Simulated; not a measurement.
# Nudged elastic band run: CH$_{4}$FNOSi

Input:

```yaml
crystal:
  periodic: [false, false, false]
  atoms:
    - { symbol: F, position_ang: [-0.13408, 2.049584, 0.381004] }
    - { symbol: C, position_ang: [0.121682, 0.971048, -0.415405] }
    - { symbol: "N", position_ang: [0.891855, -0.032659, 0.251195] }
    - { symbol: Si, position_ang: [-0.474273, -1.092837, 0.196717] }
    - { symbol: O, position_ang: [-1.055542, 0.258191, -0.66513] }
    - { symbol: H, position_ang: [0.557625, 1.377806, -1.34708] }
    - { symbol: H, position_ang: [1.738555, 0.171017, 0.761448] }
    - { symbol: H, position_ang: [-0.354021, -2.321639, -0.63316] }
    - { symbol: H, position_ang: [-1.203201, -1.426811, 1.453311] }
basis:
  gaussian: { orbitals: def2-SVP }
hamiltonian:
  xc: pbe0
  dispersion: d4
neb:
  order_check: false
  images: 5
  f_tol: 0.05
  max_iterations: 60
  final_atoms:
    - { symbol: F, position_ang: [-0.25568674, 1.84105389, 1.09469003] }
    - { symbol: C, position_ang: [1.01152166, 1.41028836, 1.07681177] }
    - { symbol: "N", position_ang: [0.98840006, 0.21094304, 0.50268942] }
    - { symbol: Si, position_ang: [-0.44627491, -0.69843587, -0.094928] }
    - { symbol: O, position_ang: [-1.16233494, 0.031049, -1.39044314] }
    - { symbol: H, position_ang: [-0.63483518, 0.18720072, -2.17890515] }
    - { symbol: H, position_ang: [1.91317679, -0.20894555, 0.44378193] }
    - { symbol: H, position_ang: [0.14653017, -2.02420925, -0.43455735] }
    - { symbol: H, position_ang: [-1.47189691, -0.79524432, 0.96376049] }
  initial_path:
    images:
      - { positions_ang: [[-0.13408, 2.049584, 0.381004], [0.121682, 0.971048, -0.415405], [0.891855, -0.032659, 0.251195], [-0.474273, -1.092837, 0.196717], [-1.055542, 0.258191, -0.66513], [0.557625, 1.377806, -1.34708], [1.738555, 0.171017, 0.761448], [-0.354021, -2.321639, -0.63316], [-1.203201, -1.426811, 1.453311]] }
      - { positions_ang: [[-0.24569091, 1.97172139, 0.50538982], [0.15989408, 1.02109534, -0.30987788], [0.88333783, -0.02485178, 0.35120069], [-0.43949479, -1.04816737, 0.19696136], [-0.88305587, 0.2467681, -0.76413213], [0.41586102, 1.32734276, -1.3514455], [1.71834343, -0.00531945, 0.50543273], [-0.22116384, -2.29510295, -0.5435044], [-1.29943095, -1.23978604, 1.39287531]] }
      - { positions_ang: [[-0.35730183, 1.89385879, 0.62977564], [0.19810616, 1.07114268, -0.20435077], [0.87482065, -0.01704456, 0.45120639], [-0.40471657, -1.00349773, 0.19720572], [-0.71056974, 0.2353452, -0.86313426], [0.27409704, 1.27687951, -1.355811], [1.69813187, -0.18165589, 0.24941746], [-0.08830667, -2.2685669, -0.4538488], [-1.39566091, -1.05276109, 1.33243961]] }
      - { positions_ang: [[-0.46891274, 1.81599618, 0.75416147], [0.23631825, 1.12119002, -0.09882365], [0.86630348, -0.00923735, 0.55121208], [-0.36993836, -0.9588281, 0.19745008], [-0.53808361, 0.22392229, -0.96213639], [0.13233305, 1.22641627, -1.3601765], [1.6779203, -0.35799234, -0.0065978], [0.04455049, -2.24203085, -0.3641932], [-1.49189086, -0.86573613, 1.27200392]] }
      - { positions_ang: [[-0.39783741, 1.82434875, 0.86767099], [0.49471938, 1.21755613, 0.29305482], [0.90700234, 0.06415611, 0.53503786], [-0.39538388, -0.87203069, 0.09999072], [-0.74616738, 0.1596312, -1.10490531], [-0.12338969, 0.88001109, -1.63308605], [1.75633913, -0.30831008, 0.14352877], [0.07854372, -2.16942365, -0.38764792], [-1.48522621, -0.84223886, 1.16925611]] }
      - { positions_ang: [[-0.32676207, 1.83270132, 0.98118051], [0.75312052, 1.31392224, 0.6849333], [0.9477012, 0.13754957, 0.51886364], [-0.42082939, -0.78523328, 0.00253136], [-0.95425116, 0.0953401, -1.24767422], [-0.37911244, 0.5336059, -1.9059956], [1.83475796, -0.25862781, 0.29365535], [0.11253694, -2.09681645, -0.41110263], [-1.47856156, -0.81874159, 1.0665083]] }
      - { positions_ang: [[-0.25568674, 1.84105389, 1.09469003], [1.01152166, 1.41028836, 1.07681177], [0.98840006, 0.21094304, 0.50268942], [-0.44627491, -0.69843587, -0.094928], [-1.16233494, 0.031049, -1.39044314], [-0.63483518, 0.18720072, -2.17890515], [1.91317679, -0.20894555, 0.44378193], [0.14653017, -2.02420925, -0.43455735], [-1.47189691, -0.79524432, 0.96376049]] }
```

Launched with:

```bash
$ dft run input.yaml --threads 2 --pin off --max-ram 3072MiB --backend cpu --events-out ev --progress --plain --runs-dir out
```

Output, in part (warnings, iteration lines, the closing report on the highest movable image, with atoms numbered from 0):

```
NEB end point (image 0): max|allowed force component| = 1.185e-2 eV/Å (the criterion of neb.relax_end_points is 1.000e-2)
NEB end point (image 6): max|allowed force component| = 1.702e-2 eV/Å (the criterion of neb.relax_end_points is 1.000e-2)
NEB iter   1: max|band force component| = 1.252e1 eV/Å  barrier→ = 5.0147 eV  barrier← = 3.9098 eV  Δτ_max = 0.1958 Å  (182 SCF iters)
NEB iter   2: max|band force component| = 4.093e0 eV/Å  barrier→ = 4.2574 eV  barrier← = 3.1525 eV  Δτ_max = 0.2000 Å  (156 SCF iters)
NEB iter   3: max|band force component| = 2.004e0 eV/Å  barrier→ = 3.8328 eV  barrier← = 2.7279 eV  Δτ_max = 0.1926 Å  (158 SCF iters)
NEB iter   4: max|band force component| = 1.858e0 eV/Å  barrier→ = 3.0010 eV  barrier← = 1.8961 eV  Δτ_max = 0.1198 Å  (157 SCF iters)
NEB iter   5: max|band force component| = 9.010e-1 eV/Å  barrier→ = 2.6511 eV  barrier← = 1.5462 eV  Δτ_max = 0.0487 Å  (152 SCF iters)
NEB iter   6: max|band force component| = 2.253e0 eV/Å  barrier→ = 2.5689 eV  barrier← = 1.4640 eV  CI = image 2  Δτ_max = 0.2000 Å  (151 SCF iters)
NEB iter   7: max|band force component| = 2.005e0 eV/Å  barrier→ = 3.2263 eV  barrier← = 2.1214 eV  CI = image 2  Δτ_max = 0.0864 Å  (158 SCF iters)
NEB iter   8: max|band force component| = 1.168e0 eV/Å  barrier→ = 3.1738 eV  barrier← = 2.0689 eV  CI = image 2  Δτ_max = 0.0582 Å  (151 SCF iters)
NEB iter   9: max|band force component| = 4.555e-1 eV/Å  barrier→ = 3.1333 eV  barrier← = 2.0284 eV  CI = image 2  Δτ_max = 0.0786 Å  (147 SCF iters)
NEB iter  10: max|band force component| = 1.820e-1 eV/Å  barrier→ = 3.1237 eV  barrier← = 2.0188 eV  CI = image 2  Δτ_max = 0.0542 Å  (143 SCF iters)
NEB iter  11: max|band force component| = 1.615e-1 eV/Å  barrier→ = 3.1183 eV  barrier← = 2.0134 eV  CI = image 2  Δτ_max = 0.0510 Å  (143 SCF iters)
NEB iter  12: max|band force component| = 1.020e-1 eV/Å  barrier→ = 3.1162 eV  barrier← = 2.0113 eV  CI = image 2  Δτ_max = 0.0088 Å  (147 SCF iters)
NEB iter  13: max|band force component| = 4.457e-2 eV/Å  barrier→ = 3.1162 eV  barrier← = 2.0113 eV  CI = image 2  Δτ_max = 0.0000 Å  (262 SCF iters)
Total energy: -15212.32862888 eV, -559.0427658248 hartree
Atom 0 at    -0.161799     2.002698     0.817649 Å, force     0.004227    -0.012386    -0.016019 eV/Å
Atom 1 at     0.489283     1.226801     0.000704 Å, force     0.008632     0.035622     0.010360 eV/Å
Atom 2 at     0.964235     0.120895     0.597722 Å, force    -0.030770    -0.031278     0.005945 eV/Å
Atom 3 at    -0.515536    -0.915098     0.025897 Å, force     0.004061     0.009946     0.011779 eV/Å
Atom 4 at    -0.941888     0.014274    -1.242359 Å, force    -0.006817    -0.010995    -0.007140 eV/Å
Atom 5 at    -0.053819     1.007324    -1.119337 Å, force    -0.003046     0.002341     0.008813 eV/Å
Atom 6 at     1.690894    -0.260742    -0.018020 Å, force     0.019669     0.001566    -0.012038 eV/Å
Atom 7 at     0.082997    -2.254604    -0.245295 Å, force     0.005042     0.002270    -0.000908 eV/Å
Atom 8 at    -1.465768    -0.987847     1.165939 Å, force    -0.000997     0.002915    -0.000793 eV/Å
Dipole moment:     0.411626    -0.147092     0.118150 e Å
```

It converged. Neighbouring images differ by up to 2.7 eV, so the band resolves the path poorly. A vibrational analysis at the climbing image gives one clearly imaginary mode, 1328i cm⁻¹: a first-order saddle point. The orbitals stay closed-shell, which can raise the energy where a bond breaks towards radicals; this wasn't checked here.

Final band (atoms are numbered from 1 in the order of the input):

```json
{"image": "0", "path coordinate (Å)": "0.00", "energy (eV)": "0.00", "C2–O5 (Å)": "1.40", "C2–H6 (Å)": "1.11", "O5–H6 (Å)": "2.08"}
{"image": "1", "path coordinate (Å)": "1.11", "energy (eV)": "0.47", "C2–O5 (Å)": "1.45", "C2–H6 (Å)": "1.08", "O5–H6 (Å)": "1.95"}
{"image": "2", "path coordinate (Å)": "2.22", "energy (eV)": "3.12", "C2–O5 (Å)": "2.25", "C2–H6 (Å)": "1.26", "O5–H6 (Å)": "1.34"}
{"image": "3", "path coordinate (Å)": "2.84", "energy (eV)": "1.95", "C2–O5 (Å)": "2.68", "C2–H6 (Å)": "2.00", "O5–H6 (Å)": "0.99"}
{"image": "4", "path coordinate (Å)": "3.45", "energy (eV)": "1.24", "C2–O5 (Å)": "3.19", "C2–H6 (Å)": "2.68", "O5–H6 (Å)": "0.96"}
{"image": "5", "path coordinate (Å)": "4.07", "energy (eV)": "1.12", "C2–O5 (Å)": "3.50", "C2–H6 (Å)": "3.34", "O5–H6 (Å)": "0.96"}
{"image": "6", "path coordinate (Å)": "4.69", "energy (eV)": "1.10", "C2–O5 (Å)": "3.57", "C2–H6 (Å)": "3.85", "O5–H6 (Å)": "0.96"}
```

Time of the run: 2.3 min on 2 threads of Arm Neoverse V1, on a shared host, peak memory 0.19 GiB.
